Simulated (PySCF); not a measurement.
The same groups moved round the core (quinoline silyl+boryl). Gas-phase values, no solvent. One relaxed conformer stands for each flexible species; it need not be the lowest. Strings in code marks are SMILES.

These are PBE-D3(BJ)/def2-TZVP // PBE-D3(BJ)/def2-SVP (PySCF 2.14.0) values and carry that method's errors. All candidates: neutral, multiplicity 1. Excitations are Tamm–Dancoff values on a coarser integration grid. The basis has no diffuse functions, so Rydberg states are missing or too high.

The brightest of the four lowest singlets (TDA) is 3.60 eV. The S1 excitation (TDA) is 2.67 eV and the HOMO comes out as -6.14 eV.

Q: Name which member has these values.
(A) `Bc1cc([SiH3])c2cccnc2c1`
(B) `Bc1ccc([SiH3])c2ncccc12`
(C) `Bc1c([SiH3])ccc2ncccc12`
(D) `Bc1cc([SiH3])nc2ccccc12`

A: C, `Bc1c([SiH3])ccc2ncccc12`. The others give `Bc1cc([SiH3])c2cccnc2c1`: 3.99 eV, 2.88 eV, -6.20 eV; `Bc1ccc([SiH3])c2ncccc12`: 3.81 eV, 2.82 eV, -6.24 eV; `Bc1cc([SiH3])nc2ccccc12`: 3.48 eV, 2.49 eV, -5.99 eV
